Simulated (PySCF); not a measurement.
Isomers of C5H10N2OSi, from PBE0-D3(BJ)/def2-SVP geometry optimisation, gas phase (PySCF). One conformer each, no zero-point energy, no frequencies.

Question: Which isomer lies lowest at this level?
A. `[CH3:1][CH2:2][O:3][SiH2:4][n:5]1[cH:6][cH:7][n:8][cH:9]1` with C1–C2–O3–Si4 174°, C2–O3–Si4–N5 -56°, O3–Si4–N5–C6 -66°: A = 2634, B = 785.3, C = 708.9 MHz, dipole 2.93 D
B. `[CH:1]#[C:2][Si:3]1([O:4][CH3:5])[NH:6][CH2:7][CH2:8][NH:9]1` with C2–Si3–O4–C5 32°, C2–Si3–N6–C7 -131°, Si3–N6–C7–C8 30°, N6–C7–C8–N9 -37°, C7–C8–N9–Si3 29°: A = 2027, B = 1090, C = 894.9 MHz, dipole 0.81 D
C. `[N:1]#[C:2][Si@@H:3]([OH:4])[N:5]1[CH2:6][CH2:7][CH2:8][CH2:9]1` with C2–Si3–O4–H 53°, C2–Si3–N5–C6 151°, Si3–N5–C6–C7 173°, N5–C6–C7–C8 27°, C6–C7–C8–C9 -39°, C7–C8–C9–N5 36°: A = 2308, B = 921.4, C = 737.2 MHz, dipole 4.12 D
D. `[CH3:1][O:2][CH2:3][c:4]1[cH:5][n:6][cH:7][n:8]1[SiH3:9]` with C1–O2–C3–C4 73°, O2–C3–C4–C5 -138°: A = 1896, B = 1310, C = 899.2 MHz, dipole 2.79 D

Answer: C. That is `N#C[Si@@H](O)N1CCCC1`, 3.3 kcal/mol below the next.

| SMILES | mapped SMILES | E (Eh) | relative (kcal/mol) | relative (kJ/mol) | dipole (D) |
| --- | --- | --- | --- | --- | --- |
| N#C[Si@@H](O)N1CCCC1 | [N:1]#[C:2][Si@@H:3]([OH:4])[N:5]1[CH2:6][CH2:7][CH2:8][CH2:9]1 | -669.91138 | 0.0 | 0.0 | 4.12 |
| CCO[SiH2]n1ccnc1 | [CH3:1][CH2:2][O:3][SiH2:4][n:5]1[cH:6][cH:7][n:8][cH:9]1 | -669.90613 | 3.3 | 13.8 | 2.93 |
| C#C[Si]1(OC)NCCN1 | [CH:1]#[C:2][Si:3]1([O:4][CH3:5])[NH:6][CH2:7][CH2:8][NH:9]1 | -669.87015 | 25.9 | 108.2 | 0.81 |
| COCc1cncn1[SiH3] | [CH3:1][O:2][CH2:3][c:4]1[cH:5][n:6][cH:7][n:8]1[SiH3:9] | -669.85437 | 35.8 | 149.7 | 2.79 |

As drawn, the lowest has a C≡N group, an O–H bond and an Si–O bond, which the highest lacks; the highest has an aromatic ring, which the lowest lacks.

Timing: 4 timed runs behind this (PBE0-D3(BJ)/def2-SVP geometry optimisation; inputs of 19 atoms) took 3.3 to 15 min of wall time each, on one thread of various AMD EPYC, Arm Neoverse and Intel Xeon processors. The hosts were shared, so the times are rough.
